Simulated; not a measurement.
Problem. The table gives one normalised radial function P(r) = r R(r) of Ra63+ in [Ar] 3d7 (r in bohr). All-electron calculation, scalar-relativistic Kohn-Sham, r2SCAN, spin-polarised, spherical densities, finite nucleus; open shells are filled with parallel spins first (spin-orbit coupling, left out, can overturn this in heavy ions); meta-GGA in the generalised Kohn-Sham scheme; Fermi nuclear charge, rms radius 5.7211 fm. Program: a radial shooting solver on a logarithmic mesh with Libxc functionals.

r	P
0.001845	0.0496
0.002624	0.0871
0.003731	0.1516
0.005305	0.2601
0.007543	0.4359
0.01073	0.7026
0.01525	1.0649
0.02169	1.4644
0.03083	1.7117
0.04384	1.4595
0.06234	0.3761
0.08864	-1.3626
0.126	-2.6964
0.1792	-2.4947
0.2548	-1.1863
0.3624	-0.2478
0.5152	-0.0170
0.7326	-0.0002

Which n and l does it have? It may be an empty orbital.

Solution. n = 3, l = 1: the number of nodes gives n - l - 1 = 1, the rise at small r (about r^(l+1), flatter next to the nucleus through relativity) gives l, and the extent must fit the shell. The curve is that of 3p up; the table hardly tells the two spins apart. 3p up: eigenvalue -7797.1 eV, 1 radial node at r = 0.0677 bohr, <r> = 0.154 bohr, 90 % of the charge inside 0.229 bohr.

Timing: the run behind this needed 0.15 s of wall time on one thread (processor not recorded).
